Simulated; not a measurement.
C2H6BFO, SMILES `BC(F)OC`. The species carries charge 0 and has multiplicity 1.

Cartesian coordinates in Å:
```
B -0.4031 0.4628 -1.8749
C 0.4114 0.2159 -0.5400
F 1.2066 1.3060 -0.1881
O -0.5841 0.0241 0.3929
C -0.1468 -0.5116 1.6290
H -0.7163 1.5727 -2.1747
H -0.7264 -0.4753 -2.5375
H 1.1029 -0.6404 -0.5591
H 0.3555 -1.4739 1.4771
H -1.0337 -0.6599 2.2431
H 0.5341 0.1796 2.1323
```

Q: List the harmonic frequencies (cm⁻¹, unscaled) at PBE0-D4/def2-TZVP. (An estimate is asked.)

A: The calculation gave: 72, 128, 163, 208, 305, 475, 539, 776, 940, 992, 1040, 1056, 1167, 1170, 1212, 1223, 1366, 1384, 1467, 1481, 1500, 2612, 2710, 2994, 3027, 3105, 3158.

Q: Is this a minimum?

A: Yes, all 27 modes are real.

Q: Give the ideal-gas thermochemistry at 298.15 K and 1 bar (rigid rotor, harmonic oscillator; point group C1, symmetry number 1).

A: Zero-point energy 216.9 kJ/mol; H(298) − E = 236.9 kJ/mol; entropy 333.3 J/(mol·K), of which translation 162.8, rotation 106.9, vibration 63.5; G(298) − E = 137.5 kJ/mol. Modes under 100 cm⁻¹ are hindered rotations or soft bends, so the harmonic entropy is rough.

Wall-clock times of runs on this molecule (11 atoms): PBE0-D4/def2-TZVP relaxation, 32 s; PBE0-D4/def2-TZVP vibrational analysis, 84 s. They ran on 4 threads of Intel Xeon Platinum 8581C. The hosts were shared, and the program was a development build.
